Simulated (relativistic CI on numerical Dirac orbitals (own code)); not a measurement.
# Level scheme of Es²⁺

These numbers are calculated, not measured: Dirac-Coulomb-Breit CI, KLI orbitals optimised for each configuration, a model potential for QED, valence Slater integrals scaled by 0.8 (own radial code, finite nucleus).

CI space (outside the closed core [Rn]): 5f¹¹.

The lowest level is 5f¹¹ ⁴I°15/2, with 90 % of that term; Hund's rules for 5f¹¹ give ⁴I° with J = 15/2, in agreement.

```csv
No.,Configuration,Term,J,E (eV),%,jj configuration (%)
1,5f¹¹,⁴I°,15/2,0.0000,90,5f7/2^5 (88)
2,5f¹¹,²G°,9/2,1.0108,41,5f7/2^5 (96)
3,5f¹¹,²H°,11/2,1.2070,54,5f7/2^5 (77)
4,5f¹¹,⁴I°,13/2,1.3344,97,5f5/2^5 5f7/2^6 (95)
5,5f¹¹,²P°,3/2,1.5869,35,5f7/2^5 (94)
6,5f¹¹,⁴I°,9/2,2.1583,36,5f5/2^5 5f7/2^6 (90)
7,5f¹¹,²D°,5/2,2.3830,46,5f7/2^5 (62)
8,5f¹¹,⁴I°,11/2,2.4203,49,5f5/2^5 5f7/2^6 (58)
9,5f¹¹,⁴F°,7/2,2.5176,83,5f5/2^5 5f7/2^6 (89)
10,5f¹¹,⁴S°,3/2,2.6875,46,5f5/2^5 5f7/2^6 (95)
11,5f¹¹,²K°,15/2,2.9005,77,5f5/2^5 5f7/2^6 (81)
12,5f¹¹,²G°,7/2,2.9104,35,5f7/2^5 (58)
13,5f¹¹,⁴G°,9/2,3.0502,57,5f5/2^5 5f7/2^6 (87)
14,5f¹¹,²H°,11/2,3.3882,52,5f5/2^4 5f7/2^7 (69)
15,5f¹¹,²D°,5/2,3.5396,41,5f5/2^5 5f7/2^6 (61)
16,5f¹¹,²P°,1/2,3.5714,86,5f5/2^5 5f7/2^6 (97)
17,5f¹¹,²K°,13/2,3.6545,61,5f5/2^5 5f7/2^6 (85)
18,5f¹¹,⁴I°,9/2,3.7064,39,5f5/2^4 5f7/2^7 (72)
19,5f¹¹,⁴F°,3/2,3.8285,32,5f5/2^5 5f7/2^6 (60)
20,5f¹¹,⁴G°,5/2,3.9353,50,5f5/2^5 5f7/2^6 (85)
21,5f¹¹,⁴D°,7/2,4.0582,76,5f5/2^5 5f7/2^6 (70)
22,5f¹¹,²I°,11/2,4.0675,57,5f5/2^5 5f7/2^6 (90)
23,5f¹¹,²L°,17/2,4.1653,100,5f5/2^5 5f7/2^6 (100)
24,5f¹¹,⁴G°,7/2,4.4723,50,5f5/2^4 5f7/2^7 (90)
25,5f¹¹,²D°,5/2,4.5625,50,5f5/2^4 5f7/2^7 (89)
26,5f¹¹,⁴D°,3/2,4.8287,41,5f5/2^4 5f7/2^7 (64)
27,5f¹¹,²H°,9/2,4.8785,79,5f5/2^5 5f7/2^6 (71)
28,5f¹¹,²I°,13/2,4.9338,62,5f5/2^4 5f7/2^7 (80)
29,5f¹¹,²D°,3/2,5.3882,43,5f5/2^4 5f7/2^7 (81)
30,5f¹¹,²H°,9/2,5.4126,52,5f5/2^3 5f7/2^8 (80)
31,5f¹¹,²L°,15/2,5.4835,87,5f5/2^4 5f7/2^7 (93)
32,5f¹¹,⁴D°,5/2,5.6659,45,5f5/2^4 5f7/2^7 (87)
33,5f¹¹,⁴D°,1/2,5.6979,86,5f5/2^4 5f7/2^7 (97)
34,5f¹¹,²H°,11/2,5.8634,56,5f5/2^4 5f7/2^7 (97)
35,5f¹¹,²F°,7/2,5.8868,61,5f5/2^4 5f7/2^7 (77)
36,5f¹¹,²G°,7/2,6.3469,83,5f5/2^5 5f7/2^6 (83)
37,5f¹¹,²D°,3/2,7.0452,63,5f5/2^3 5f7/2^8 (82)
38,5f¹¹,²F°,5/2,7.3047,71,5f5/2^3 5f7/2^8 (49)
39,5f¹¹,²G°,9/2,7.3415,87,5f5/2^4 5f7/2^7 (77)
40,5f¹¹,²F°,5/2,8.9935,92,5f5/2^5 5f7/2^6 (54)
41,5f¹¹,²F°,7/2,9.7236,92,5f5/2^4 5f7/2^7 (88)
```

Energies count from the lowest computed level; ° marks odd parity. Filled j subshells are mostly left out of the jj labels.

The mean weight of the leading LS term, summed over parents, in these 41 levels is 62 %, and that of the leading jj configuration (from the same eigenvectors) 80 %, so jj coupling describes them better and the LS labels are nominal.

One configuration and one scale for all Slater integrals: terms of lower spin can come out thousands of cm⁻¹ low, and their order can be wrong.

LS names give the leading component of a level, which can be under half, so a name can repeat, a term be missing and a line seem to break the LS rules.

Timing: the calculation behind this took 0.39 s of wall time on one thread (processor not recorded).
